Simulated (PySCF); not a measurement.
Species: C6H3Cl.
Numbering: `[CH:1]#[C:2][CH:3]=[C:4]=[C:5]=[CH:6][Cl:7]` (hydrogens: H8 on C1; H9 on C3; H10 on C6)

A GFN2-xTB structure was refined with PBE0-D3(BJ)/def2-SVP geometry optimisation, gas phase (PySCF 2.14.0). Its GFN2-xTB values:

```
coordinate  GFN2-xTB
     C1≡C2   1.203 Å
     C1–H8   1.049 Å
     C2–C3   1.403 Å
     C3=C4   1.321 Å
     C3–H9   1.084 Å
     C4=C5   1.254 Å
     C5=C6   1.311 Å
    C6–Cl7   1.729 Å
    C6–H10   1.078 Å
  C1–C2–C3    178.9°
  C2–C3–C4    123.0°
  C3–C4–C5    177.2°
  C4–C5–C6    176.6°
 C5–C6–Cl7    122.4°
```

Problem. How do these coordinates change at the PBE0-D3(BJ)/def2-SVP level?

Solution. 
```json
{"coordinate": "C1–H8", "PBE0-D3(BJ)/def2-SVP (Å or °)": "1.074", "change": "+0.025"}
{"coordinate": "C6–H10", "PBE0-D3(BJ)/def2-SVP (Å or °)": "1.094", "change": "+0.016"}
{"coordinate": "C3–H9", "PBE0-D3(BJ)/def2-SVP (Å or °)": "1.099", "change": "+0.015"}
{"coordinate": "C2–C3", "PBE0-D3(BJ)/def2-SVP (Å or °)": "1.416", "change": "+0.013"}
{"coordinate": "C4=C5", "PBE0-D3(BJ)/def2-SVP (Å or °)": "1.266", "change": "+0.012"}
{"coordinate": "C1≡C2", "PBE0-D3(BJ)/def2-SVP (Å or °)": "1.215", "change": "+0.012"}
{"coordinate": "C3=C4", "PBE0-D3(BJ)/def2-SVP (Å or °)": "1.332", "change": "+0.011"}
{"coordinate": "C5=C6", "PBE0-D3(BJ)/def2-SVP (Å or °)": "1.321", "change": "+0.010"}
{"coordinate": "C6–Cl7", "PBE0-D3(BJ)/def2-SVP (Å or °)": "1.722", "change": "-0.007"}
{"coordinate": "C4–C5–C6", "PBE0-D3(BJ)/def2-SVP (Å or °)": "178.6", "change": "+2.0"}
{"coordinate": "C3–C4–C5", "PBE0-D3(BJ)/def2-SVP (Å or °)": "179.1", "change": "+1.9"}
{"coordinate": "C2–C3–C4", "PBE0-D3(BJ)/def2-SVP (Å or °)": "124.1", "change": "+1.1"}
{"coordinate": "C5–C6–Cl7", "PBE0-D3(BJ)/def2-SVP (Å or °)": "123.2", "change": "+0.8"}
{"coordinate": "C1–C2–C3", "PBE0-D3(BJ)/def2-SVP (Å or °)": "178.6", "change": "-0.3"}
```

The energy falls by 0.059 eV over 5 energy and gradient evaluations, the largest force component goes from 0.0175 to 4.0e-04 Eh/bohr, and the atoms move by 0.053 Å rms after alignment. The bond that changes most is C1–H8 (terminal alkyne carbon to alkyne hydrogen), which lengthens by 0.025 Å. Bonds longer at the end by more than 0.005 Å: 8 of 9; shorter: 1. Rotational constants go from 16202, 667.2, 640.8 to 17191, 644.3, 621.0 MHz.

The run used 117 basis functions and 41 SCF cycles in all. The run took 20 s of wall time on one thread of an Arm Neoverse V2, shared host with 96 logical CPUs at a one-minute load of 54, and the process peaked at 0.58 GiB of memory.

No frequency check.
